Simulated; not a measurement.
Species: Pa V. Configuration: [Hg] 5f3 6p4 (not the ground configuration). Method: scalar-relativistic Kohn-Sham, PBEsol, spin-polarised, spherical densities, finite nucleus; open shells are filled with parallel spins first (spin-orbit coupling, left out, can overturn this in heavy ions); Fermi nuclear charge, rms radius 5.6995 fm; computed with a radial shooting solver on a logarithmic mesh with Libxc functionals.

Normalised radial functions P(r) = r R(r), r in bohr:

r	5d up	6s down
0.00239	0.0002	0.1047
0.003213	0.0005	0.1178
0.004319	0.0011	0.1271
0.005761	0.0024	0.1284
0.007746	0.0052	0.1164
0.01041	0.0111	0.0845
0.01389	0.0227	0.0301
0.01867	0.0458	-0.0481
0.02511	0.0883	-0.1334
0.03349	0.1576	-0.1894
0.04502	0.2622	-0.1700
0.06053	0.3853	-0.0395
0.08073	0.4678	0.1546
0.1085	0.4116	0.2730
0.1459	0.1205	0.1368
0.1946	-0.3305	-0.1979
0.2617	-0.6609	-0.3788
0.3518	-0.4794	-0.0670
0.4692	0.2110	0.4409
0.6309	0.9687	0.4780
0.8482	1.2165	-0.1712
1.131	0.9138	-0.8443
1.521	0.4404	-0.9619
2.045	0.1323	-0.5938
2.727	0.0234	-0.2177
3.667	0.0019	-0.0416
4.93	0.0001	-0.0035

5d up: eigenvalue -127.14 eV, 2 radial nodes at r = 0.158, 0.435 bohr, <r> = 0.910 bohr, 90 % of the charge inside 1.33 bohr. 6s down: eigenvalue -77.164 eV, 5 radial nodes at r = 0.0157, 0.0644, 0.165, 0.365, 0.796 bohr, <r> = 1.49 bohr, 90 % of the charge inside 2.11 bohr.

Time and hardware: the calculation behind this took 0.33 s of wall time on one thread (processor not recorded).
